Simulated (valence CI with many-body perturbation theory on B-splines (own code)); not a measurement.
# Forbidden lines of Cm57+

Method: valence CI with perturbative core correlation (CI+MBPT): three valence electrons over a frozen Dirac-Fock core [Kr], a basis of 9 s, 9 p, 10 d, 8 f, 5 g, 3 h, 1 i functions for each j, with the one-electron correlation potential Σ1 (screened to all orders), the two-electron term Σ2, the three-electron term Σ3, Breit, model QED; selected single and double excitations, second order for the rest (own B-spline code, finite nucleus).

No measured spectrum was set against this ion. As an estimate, large intervals hold to a few tenths of a per cent, small ones and those within an open d or f shell to about a per cent. The list stops below the first excitations out of the core. Only levels of the ground parity were solved; by the run's estimate the other parity begins above the list, which can be wrong where configurations are misplaced.

Lines 1 to 35 of 35 in falling wavelength, among levels below 195.69 eV, chosen from the decays that carry over 1 % of a level's rate. Wavelengths and rates use the calculated energies. Electric multipoles are in the length gauge, E1 and E2 with the static RPA response of the core. S is in atomic units (e²a₀⁴ for E2 and M2, e²a₀⁶ for E3), for M1 in squared Bohr magnetons. Weak lines are less certain than strong ones. Lines between different terms over intervals too small for the method are left out, as are lines whose strength nearly cancels. The highest levels of a list are the least certain.

Levels are named by their leading jj configuration (3d3/2^4 stands for four electrons in 3d with j = 3/2), which in mixed levels can hold well under half, so a name can repeat and another be missing. Letters in brackets count levels of one name in rising energy.

```tsv
λ vac (nm)	Upper	Lower	Type	A (s⁻¹)	S (a.u.)
210.1	(4d3/2^2 4d5/2) J=9/2	(4d3/2^2 4d5/2) J=5/2 [a]	E2	2.01e-04	7.34e-05
201.9	(4d3/2^2 4d5/2) J=7/2	(4d3/2^2 4d5/2) J=5/2 [a]	M1	1.19e+03	2.91e+00
74.12	(4d3/2^2 4d5/2) J=5/2 [b]	(4d3/2^2 4d5/2) J=3/2	M1	4.66e+03	4.22e-01
21.03	(4d3/2 4d5/2^2) J=3/2 [a]	(4d3/2^2 4d5/2) J=5/2 [b]	M1	1.92e+05	2.65e-01
20.38	(4d3/2 4d5/2^2) J=5/2 [a]	(4d3/2^2 4d5/2) J=5/2 [b]	M1	9.41e+05	1.77e+00
18.62	(4d3/2 4d5/2^2) J=7/2 [b]	(4d3/2^2 4d5/2) J=5/2 [b]	M1	3.13e+05	6.00e-01
18.57	(4d3/2 4d5/2^2) J=5/2 [b]	(4d3/2^2 4d5/2) J=5/2 [b]	M1	1.15e+06	1.64e+00
18.45	(4d3/2 4d5/2^2) J=7/2 [a]	(4d3/2^2 4d5/2) J=7/2	M1	1.18e+06	2.21e+00
18.12	(4d3/2^2 4d5/2) J=5/2 [a]	(4d3/2^3) J=3/2	M1	3.64e+06	4.82e+00
17.64	(4d3/2 4d5/2^2) J=9/2	(4d3/2^2 4d5/2) J=7/2	M1	1.32e+06	2.68e+00
17.58	(4d3/2 4d5/2^2) J=9/2	(4d3/2^2 4d5/2) J=9/2	M1	2.32e+06	4.68e+00
17.35	(4d3/2^2 4d5/2) J=3/2	(4d3/2^3) J=3/2	M1	2.83e+06	2.19e+00
17.10	(4d3/2 4d5/2^2) J=3/2 [a]	(4d3/2^2 4d5/2) J=1/2	M1	7.14e+05	5.30e-01
16.91	(4d3/2 4d5/2^2) J=7/2 [a]	(4d3/2^2 4d5/2) J=5/2 [a]	M1	4.96e+06	7.11e+00
16.70	(4d3/2 4d5/2^2) J=1/2	(4d3/2^2 4d5/2) J=1/2	M1	4.25e+06	1.47e+00
16.64	(4d3/2 4d5/2^2) J=5/2 [a]	(4d3/2^2 4d5/2) J=7/2	M1	1.45e+05	1.48e-01
16.63	(4d3/2^2 4d5/2) J=7/2	(4d3/2^3) J=3/2	E2	3.66e+03	3.33e-03
16.60	(4d3/2^2 4d5/2) J=1/2	(4d3/2^3) J=3/2	M1	1.04e+06	3.55e-01
16.38	(4d3/2 4d5/2^2) J=3/2 [a]	(4d3/2^2 4d5/2) J=3/2	M1	4.07e+06	2.66e+00
16.35	(4d3/2 4d5/2^2) J=11/2	(4d3/2^2 4d5/2) J=9/2	M1	1.38e+06	2.68e+00
16.01	(4d3/2 4d5/2^2) J=1/2	(4d3/2^2 4d5/2) J=3/2	M1	2.83e+05	8.60e-02
15.98	(4d3/2 4d5/2^2) J=5/2 [a]	(4d3/2^2 4d5/2) J=3/2	M1	2.40e+06	2.18e+00
15.85	(4d3/2 4d5/2^2) J=3/2 [b]	(4d3/2^2 4d5/2) J=5/2 [b]	M1	2.13e+06	1.26e+00
15.75	(4d3/2 4d5/2^2) J=3/2 [a]	(4d3/2^2 4d5/2) J=5/2 [a]	M1	1.73e+06	1.00e+00
15.45	(4d3/2 4d5/2^2) J=7/2 [b]	(4d3/2^2 4d5/2) J=7/2	M1	7.50e+05	8.21e-01
15.42	(4d3/2 4d5/2^2) J=5/2 [b]	(4d3/2^2 4d5/2) J=7/2	M1	1.02e+06	8.33e-01
15.41	(4d3/2 4d5/2^2) J=7/2 [b]	(4d3/2^2 4d5/2) J=9/2	M1	5.76e+05	6.25e-01
15.38	(4d3/2 4d5/2^2) J=5/2 [a]	(4d3/2^2 4d5/2) J=5/2 [a]	M1	4.07e+05	3.29e-01
14.35	(4d3/2 4d5/2^2) J=7/2 [b]	(4d3/2^2 4d5/2) J=5/2 [a]	M1	1.03e+05	9.01e-02
14.33	(4d3/2 4d5/2^2) J=5/2 [b]	(4d3/2^2 4d5/2) J=5/2 [a]	M1	7.93e+04	5.19e-02
14.06	(4d3/2^2 4d5/2) J=5/2 [b]	(4d3/2^3) J=3/2	M1	2.38e+05	1.47e-01
14.06	(4d3/2^2 4d5/2) J=5/2 [b]	(4d3/2^3) J=3/2	E2	4.41e+03	1.30e-03
13.51	(4d3/2 4d5/2^2) J=3/2 [b]	(4d3/2^2 4d5/2) J=1/2	M1	4.26e+04	1.56e-02
13.06	(4d3/2 4d5/2^2) J=3/2 [b]	(4d3/2^2 4d5/2) J=3/2	M1	2.67e+05	8.82e-02
12.65	(4d3/2 4d5/2^2) J=3/2 [b]	(4d3/2^2 4d5/2) J=5/2 [a]	M1	5.07e+05	1.52e-01
```

Cost: the calculation behind this took 68 s of wall time on one thread of Arm Neoverse V1. The host was shared with other jobs, which can slow a run.
